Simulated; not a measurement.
Reactions of C₂H₇GaO (`C[CH](O)[GaH2]`).

Computed with an electronic-structure code on PBE0-D4/def2-TZVP structures; ΔE is electronic, products minus reactants. CBS: MP2 limit from def2 TZ/QZ plus the TZ coupled-cluster correction, frozen cores. This one scheme is used for every species. DFT in def2-TZVPP. For Ga outer-core shells are correlated without core-valence functions, which leaves a few kJ/mol of doubt a bond. Scalar relativity is left out up to krypton. Each species was taken in one conformer, which may not be the lowest. Close contacts that the SMILES don't draw, and that count in the energies: Ga···O 2.32 Å in `C[CH](O)[GaH2]`; Ga···S 2.70 Å in `N[SiH](S)[GaH2]`.

| reaction | LDA (SPW92) (kJ/mol) | PBE-D4 (kJ/mol) | RPA@PBE/def2-TZVPP (kJ/mol) |
| --- | --- | --- | --- |
| `C[CH](O)[GaH2]` + `CNC` → `C[N](C)[GaH2]` + `CCO` | -83 | -82 | -89 |
| `C[CH](O)[GaH2]` + `[SiH3]CS` → `[SiH3]C[S][GaH2]` + `CCO` | -122 | -129 | -123 |
| `C[CH](O)[GaH2]` + `C#CC=S` → `CC#CC=S` + `O[CH2][GaH2]` | -12 | -18 | -9 |
| `C[CH](O)[GaH2]` + `N[SiH2]S` → `N[SiH](S)[GaH2]` + `CCO` | -62 | -62 | -43 |
| `C[CH](O)[GaH2]` + `C#CO` → `C#COC(C)O` + `[GaH3]` | 0 | 4 | -3 |
| `C[CH](O)[GaH2]` + `BO` → `B[O][GaH2]` + `CCO` | -73 | -80 | -90 |
| `C[CH](O)[GaH2]` + NH₃ → `[NH2][GaH2]` + `CCO` | -76 | -75 | -81 |
| `C[CH](O)[GaH2]` + `F[Si](F)(F)S` → `CS[Si](F)(F)F` + `O[CH2][GaH2]` | 43 | 27 | 28 |

(1) Give the CCSD(T)/CBS values in the same order. (An estimate is asked.)

Largest T1 diagnostic: 0.016, for `C#CC=S`.

Answers

(1) The calculation gave: -88, -131, -11, -46, 5, -87, -83, 27 kJ/mol.

Wall times of runs on species here (4 to 12 atoms): PBE-D4/def2-TZVPP single point (20 runs), 0.4 to 4.7 s each on 2 to 4 threads; PBE0-D4/def2-TZVP vibrational analysis (19 runs), 7.5 s to 6.3 min each on 2 to 4 threads, plus one NVIDIA H100 GPU for 2 of the runs. They ran on various AMD EPYC, Arm Neoverse and Intel Xeon processors (where recorded). Some hosts and some GPUs were shared, so the times are rough. The program was a development build.
